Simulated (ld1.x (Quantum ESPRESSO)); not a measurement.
# LDA (PZ) TM dataset for Sn, scalar-relativistic all-electron reference.

- Element: Sn (Z = 50)
- Generator: ld1.x (Quantum ESPRESSO) 7.5
- Type: norm-conserving Troullier–Martins (Kleinman–Bylander form)
- Functional: LDA (PZ)
- Relativity: scalar-relativistic
- Frozen core: [Ar] 3d10
- Valence charge: 22
- Reference configuration: 4s2 4p6 4d10 5s1.5 5p2.5
- Partial waves: 4s (bound): rc 0.30 bohr; 4p (bound): rc 1.20 bohr; 4d (bound): rc 1.05 bohr
- Local potential: the d channel
- Core correction: a·sin(br)/r model core inside 0.25 bohr

Occupied shells without a wave of their own: 5p, 5s. They enter only through the test configuration that unscreens the potential, and ld1.x also counts them in the model core charge.

All-electron outer shells of the reference configuration (LDA (PZ), scalar-relativistic, ld1.x):

| shell | level (eV) | outermost node (bohr) | outermost maximum (bohr) |
| --- | --- | --- | --- |
| 3p | -699.17 | 0.14 | 0.30 |
| 3d | -474.47 | – | 0.25 |
| 4s | -134.43 | 0.40 | 0.74 |
| 4p | -90.33 | 0.41 | 0.79 |
| 4d | -26.64 | 0.39 | 0.88 |
| 5s | -11.26 | 0.98 | 1.99 |
| 5p | -4.19 | 1.09 | 2.52 |

(1) Is a potential produced?

Answers

(1) No. ld1.x (Quantum ESPRESSO) 7.5 stopped with "run_pseudo: Errors in PS-KS equation": the pseudo-atom solver did not find the valence states with the expected number of nodes, which is the usual sign of a ghost state. The 4s radius of 0.30 bohr lies inside the outermost node of the all-electron wave at 0.40 bohr. Before that it printed "Warning: n=1, l=0 expected 0 nodes, found 1".

The run behind this lasted 0.92 s of wall time on one thread (processor not recorded).
